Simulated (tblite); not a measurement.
Species: C8H11N.
SMILES: `C[C@@]1(C#N)CCC12CC2`

Method: GFN2-xTB as coded in tblite; computed harmonic values from a numerical Hessian at the method's own geometry, unscaled. The method is semi-empirical: single wavenumbers can be off by several per cent or more.

Harmonic wavenumbers (cm⁻¹): 44.3, 116.4, 166.4, 205.6, 220.9, 257.9, 303.1, 349.5, 428.7, 499.5, 541.2, 596.8, 666.0, 793.1, 796.1, 886.0, 903.8, 922.5, 953.9, 967.4, 996.4, 1034.2, 1049.9, 1072.0, 1081.2, 1111.8, 1132.1, 1143.6, 1173.1, 1180.6, 1217.4, 1242.8, 1248.7, 1273.2, 1400.6, 1408.8, 1432.0, 1461.0, 1478.1, 1488.0, 1494.2, 1503.4, 2398.3, 2987.7, 3004.5, 3017.0, 3021.6, 3027.0, 3032.6, 3037.3, 3083.4, 3085.9, 3089.4, 3105.0.

A = 2176, B = 1550, C = 1370 MHz; mass 121.089 u (most abundant isotopes); point group C1, symmetry number 1.

Task: What is the zero-point energy?

Result: Half the sum of the wavenumbers: 37066 cm⁻¹ = 105.98 kcal/mol.

Task: Give the ideal-gas entropy at 500 K and 1 bar in the rigid-rotor, harmonic-oscillator model (classical rotation).

Result: Translation 42.88, rotation 30.17, vibration 43.42: S = 116.5 cal/(mol K).

Task: And Cp and H(500 K) − H(0)?

Result: Cp = 56.59 cal/(mol K), of which vibrations give 48.64 (their classical limit is 54 R = 107.3); H(500 K) − H(0) = 15.74 kcal/mol without the zero-point energy, 11.76 from vibrations.

Task: How do the functions run with temperature in this model?

Result: 
| T (K) | S (cal/(mol K)) | Cp (cal/(mol K)) | H − H(0) (kcal/mol) | G − H(0) (kcal/mol) | ln q(vib) |
| --- | --- | --- | --- | --- | --- |
| 100 | 66.3 | 16.5 | 1.16 | -5.47 | 1.20 |
| 200 | 80.6 | 25.8 | 3.28 | -12.85 | 3.22 |
| 300 | 93.0 | 36.3 | 6.36 | -21.53 | 5.40 |
| 800 | 147.8 | 76.4 | 35.96 | -82.28 | 17.11 |
| 1000 | 165.8 | 85.0 | 52.14 | -113.67 | 21.67 |

q(vib) and H(0) count from the zero-point level.

Task: Which modes carry the vibrational entropy at 500 K?

Result: 44.3 cm⁻¹: 6.08; 116.4 cm⁻¹: 4.17; 166.4 cm⁻¹: 3.47; 205.6 cm⁻¹: 3.06; 220.9 cm⁻¹: 2.92; 257.9 cm⁻¹: 2.62 cal/(mol K); the other 48 give 21.10 together.

Task: What must be added to the electronic energy to get the Gibbs energy at 500 K and 1 bar?

Result: ZPE + [H(500 K) − H(0)] − T·S = 105.98 + 15.74 − 58.24 = 63.48 kcal/mol.

Task: Blend soft modes into free rotors: weight 1/[1 + (100 cm⁻¹/ν̃)⁴] for the oscillator and the rest for a rotor with moment μB/(μ + B), μ = h/(8π²ν), B = 10⁻⁴⁴ kg m². What vibrational entropy results?

Result: 41.15 cal/(mol K) in place of 43.42, which changes −T·S at 500 K by +1.14 kcal/mol.

Hindered rotation and anharmonicity are outside this model. The structure is chiral; the term R ln 2 for an equal mix with its mirror image is left out.

The GFN2-xTB harmonic vibrations run behind this (20 atoms in its input) took 1.1 s (wall time) on one thread of Arm Neoverse N1. The host was shared with other jobs.
